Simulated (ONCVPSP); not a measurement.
Which change was made? (Cf, ONCV)

ONCVPSP 4.0.1 input, shortened (lines: element, Z, core and valence counts, functional; n l f; lmax; l rc ep ncon nbas qcut; lloc lpopt rc5 dvloc0; l nproj debl; icmod fcfact rcfact), PBE, scalar-relativistic:

```
  Cf 98.00   13    4        4      upf
    1    0    2.00
    2    0    2.00
    2    1    6.00
    3    0    2.00
    3    1    6.00
    3    2   10.00
    4    0    2.00
    4    1    6.00
    4    2   10.00
    4    3   14.00
    5    0    2.00
    5    1    6.00
    5    2   10.00
    5    3   10.00
    6    0    2.00
    6    1    6.00
    7    0    2.00
    3
    0    2.40    0.00    4    7    4.90
    1    2.40    0.00    3    7    5.20
    2    2.55    0.33    5    9    3.70
    3    1.15    0.00    4    9   10.80
    3    5    1.15    0.00
    0    2    0.70
    1    1    2.10
    2    2    0.80
    3    0    0.30
    3    4.25    1.15
```

In the d channel the program set the typed energies aside and used 0.050, 0.850 Ha.

Cutoffs, loose and tight: the cutoffs (Ha) at which the residual kinetic energy of the hardest occupied pseudo-wave falls to 1 and 0.1 mHa per electron. They do not see the model core or the augmentation charge, which bear on the density cutoff. Test errors are all-electron minus pseudo excitation energies from the reference, over the configurations 5f10 6s2 6p6 7s1; 5f10 6s2 6p6 7s0; 5f9 6s2 6p6 7s0; 5f10 6s2 6p6 7s1.5; variants that change the core or the reference have their own tests.

The base gives: outcome: generated, projector energies reset by the program; cutoff, loose: 79 Ha; cutoff, tight: 246 Ha; bound ghosts: s, p; GHOST(+) flags above zero: d; largest test error (meV): +48.

Problem. After one change the result is: outcome: generated, projector energies reset by the program; cutoff, loose: 79 Ha; cutoff, tight: 246 Ha; bound ghosts: s, p; GHOST(+) flags above zero: d; largest test error (meV): -288. Which change was it?
A. core correction Teter function, fcfact 4.25, rcfact 2.08
B. core correction Teter function, fcfact 4.25, rcfact 1.8
C. core correction Teter function, fcfact 4.25, rcfact 1.58

Solution. A. The others give: core correction Teter function, fcfact 4.25, rcfact 1.58 → outcome: generated, projector energies reset by the program; cutoff, loose: 79 Ha; cutoff, tight: 246 Ha; bound ghosts: s, p; GHOST(+) flags above zero: d; largest test error (meV): +32 | core correction Teter function, fcfact 4.25, rcfact 1.8 → outcome: generated, projector energies reset by the program; cutoff, loose: 79 Ha; cutoff, tight: 246 Ha; bound ghosts: s, p; GHOST(+) flags above zero: d; largest test error (meV): -41.

Time and hardware: 4 timed runs behind this took 6.2 to 6.4 s of wall time each, on one thread (processor not recorded).
